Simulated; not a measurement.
C3H10B2 can be A, `BB(C)CC`, or B, `BCB(C)C`.

Program: an electronic-structure code. Geometries: PBE0-D4/def2-TZVP. ΔE: electronic, gas phase. CCSD(T)/CBS is the MP2 limit (def2-TZVPP, def2-QZVPP) plus CCSD(T) − MP2 in def2-TZVPP, frozen cores. DFT in def2-TZVPP. Each species was taken in one conformer, which may not be the lowest.

(1) Which is lower in electronic energy at CCSD(T)/CBS, and by how much? (Estimate.)

(2) Give E(B) − E(A) in kJ/mol with MP2/def2-TZVPP, B2PLYP, r2SCAN-D4, CCSD/def2-TZVPP, HF/def2-TZVPP, ωB97M-V, PBE-D4. (Estimate.)

Largest T1 diagnostic: 0.011.

Answers

(1) The calculation gave: B, by 91.1 kJ/mol.

(2) Computed: MP2/def2-TZVPP -97.8, B2PLYP -90.7, r2SCAN-D4 -92.6, CCSD/def2-TZVPP -89.1, HF/def2-TZVPP -83.9, ωB97M-V -94.5, PBE-D4 -87.7. None reverses the order clearly.

In def2-TZVPP, CCSD(T) changes the Hartree–Fock value by −7.0 kJ/mol (the triples alone add −1.8 kJ/mol) and MP2 changes it by −14.0 kJ/mol.

Wall times of runs on species here (15 atoms): PBE-D4/def2-TZVPP single point (2 runs), 3 to 4.2 s each; CCSD(T)/def2-TZVPP single point (2 runs), 15 to 16 min each. They ran on 4 threads of Arm Neoverse V1. The hosts were shared, and the program was a development build.
